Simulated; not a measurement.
The copernicium ion Cn7+ is in [Rn] 5f14 6d5. Method: scalar-relativistic Kohn-Sham, BLYP, spin-polarised, spherical densities, finite nucleus; Fermi nuclear charge, rms radius of each element as measured or else 0.836 A^(1/3) + 0.57 fm; computed with a radial shooting solver on a logarithmic mesh with Libxc functionals. Open shells are filled with parallel spins first. One electron is removed from 6p, 6s, 5f, 6d in turn, with full relaxation. Which removal costs least, and what does each cost?

Answer. 6d 103.75 eV; 6p 160.94 eV; 5f 180.19 eV; 6s 239.69 eV. The 6d electron leaves first.

Time and hardware: 5 timed runs behind this needed 0.46 to 0.47 s of wall time each (median 0.47 s), on one thread (processor not recorded).
